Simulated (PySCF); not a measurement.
Magnetic shielding above rings: a mixed set.

NICS = −σ at a ghost point: NICS(0) at the centroid of the ring atoms, NICS(1) 1 Å to either side along the normal of their mean plane, zz for the tensor component along that normal. Level: GIAO PBE0/pcSseg-1 (PySCF, non-relativistic, gas phase) on the GFN2-xTB geometries, one conformer each. Atom numbers follow the mapped SMILES.

Question: Order these rings by mean NICS(1)zz, lowest (most negative) first (ppm).
A. ring C2–C3–C4–P5–C7 in `[F:1][C:2]1=[CH:3][CH2:4][P@@H:5](=[S:6])[CH2:7]1`
B. ring Si4–C5–Si6–C7 in `[O:1]=[C:2]([OH:3])[SiH:4]1[CH2:5][SiH2:6][CH2:7]1`
C. ring C2–C3–P4–C5–S6 in `[Cl:1][c:2]1[cH:3][p:4][cH:5][s:6]1`
D. ring C2–C3–C5–C6–C7–C8 in `[CH3:1][c:2]1[c:3]([SiH3:4])[cH:5][cH:6][cH:7][c:8]1[C:9](=[O:10])[Cl:11]`
E. ring C3–C4–C5–C6–C7–Si8 in `[F:1][CH2:2][C@@H:3]1[CH:4]=[CH:5][CH2:6][CH2:7][Si@@H:8]1[Cl:9]`
F. ring C3–N4–N5–N6–C7 in `[CH3:1][S:2][c:3]1[n:4][n:5][n-:6][c:7]1[S:8][CH3:9]` (charge -1)
G. ring C2–C3–C5–C6–C7 in `[H]/[N:4]=[C:3]1/[C@@H:2]([CH3:1])[C@@H:7]([F:8])[CH2:6][CH2:5]1`

Answer: F (-32.7), D (-25.9), C (-24.1), G (-2.1), A (-0.4), E (2.8), B (5.3).

```json
{"SMILES": "CSc1nn[n-]c1SC", "ring": "5-membered ring with 3 N; formal bonds all aromatic", "NICS(0)": "-10.6", "NICS(1)": "-13.2", "NICS(1)zz": "-32.7", "HOMA": "0.99", "rms pucker (Å)": "0.00", "ring atoms with four or more neighbours": "0"}
{"SMILES": "Cc1c([SiH3])cccc1C(=O)Cl", "ring": "6-membered carbocycle; formal bonds all aromatic", "NICS(0)": "-7.8", "NICS(1)": "-10.9", "NICS(1)zz": "-25.9", "HOMA": "0.96", "rms pucker (Å)": "0.00", "ring atoms with four or more neighbours": "0"}
{"SMILES": "Clc1cpcs1", "ring": "5-membered ring with P and S; formal bonds all aromatic", "NICS(0)": "-11.6", "NICS(1)": "-10.8", "NICS(1)zz": "-24.1", "HOMA": "0.75", "rms pucker (Å)": "0.00", "ring atoms with four or more neighbours": "0"}
{"SMILES": "[H]/N=C1\\CC[C@H](F)[C@@H]1C", "ring": "5-membered carbocycle; formal bonds all single", "NICS(0)": "0.0", "NICS(1)": "-2.6", "NICS(1)zz": "-2.1", "HOMA": "–", "rms pucker (Å)": "0.16", "ring atoms with four or more neighbours": "4"}
{"SMILES": "FC1=CC[P@@H](=S)C1", "ring": "5-membered ring with P; formal bonds 1 double, 4 single", "NICS(0)": "-5.4", "NICS(1)": "-3.5", "NICS(1)zz": "-0.4", "HOMA": "–", "rms pucker (Å)": "0.12", "ring atoms with four or more neighbours": "3"}
{"SMILES": "FC[C@@H]1C=CCC[Si@@H]1Cl", "ring": "6-membered ring with Si; formal bonds 1 double, 5 single", "NICS(0)": "0.2", "NICS(1)": "-1.5", "NICS(1)zz": "2.8", "HOMA": "–", "rms pucker (Å)": "0.21", "ring atoms with four or more neighbours": "4"}
{"SMILES": "O=C(O)[SiH]1C[SiH2]C1", "ring": "4-membered ring with 2 Si; formal bonds all single", "NICS(0)": "1.3", "NICS(1)": "-0.6", "NICS(1)zz": "5.3", "HOMA": "–", "rms pucker (Å)": "0.04", "ring atoms with four or more neighbours": "4"}
```

NICS(0) gives another order. The isotropic NICS(1) gives another order. HOMA uses Krygowski's 1993 parameters; it is left out where a ring has a four-coordinate atom, a triple bond, no multiple bond or a kind of bond without parameters. NICS(1) and NICS(1)zz are means over the two faces.

Timing: 7 timed runs behind this (PBE0/pcSseg-1 NMR shielding; inputs of 8 to 20 atoms) took 31 s to 2.3 min of wall time each (median 59 s), on one thread of various Arm Neoverse and Intel Xeon processors (where recorded). Some machines were shared with other jobs.
